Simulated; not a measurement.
The numbers below are computed, except where a source is named.
All-electron atom: a nucleus of charge 102.75 with 102 electrons in [Rn] 5f14 7s2. Level of theory: scalar-relativistic Kohn-Sham, r2SCAN, spin-unpolarised, spherical densities, finite nucleus; meta-GGA in the generalised Kohn-Sham scheme; Fermi nuclear charge, rms radius 5.95 fm (estimated from 0.836 A^(1/3) + 0.57 fm) (a radial shooting solver on a logarithmic mesh with Libxc functionals).

Unscreened Slater integrals over Kohn-Sham orbitals (hartree).

integral      value
F0(7s,7s)   0.27105
F0(7s,5f)   0.34523
G3(7s,5f)  0.016037
F0(7s,6p)   0.33312
G1(7s,6p)  0.034335
F0(7s,6s)   0.34100
G0(7s,6s)  0.012066
F0(5f,5f)   0.91299
F2(5f,5f)   0.45046
F4(5f,5f)   0.29401
F6(5f,5f)   0.21597
F0(5f,6p)   0.68575
F2(5f,6p)   0.28827
G2(5f,6p)   0.17634
G4(5f,6p)   0.13116
F0(5f,6s)   0.81272
G3(5f,6s)   0.24055
F0(6p,6p)   0.59505
F2(6p,6p)   0.32399
F0(6p,6s)   0.65865
G1(6p,6s)   0.39530
F0(6s,6s)   0.75867

Time and hardware: the run behind this took 0.19 s of wall time on one thread (processor not recorded).
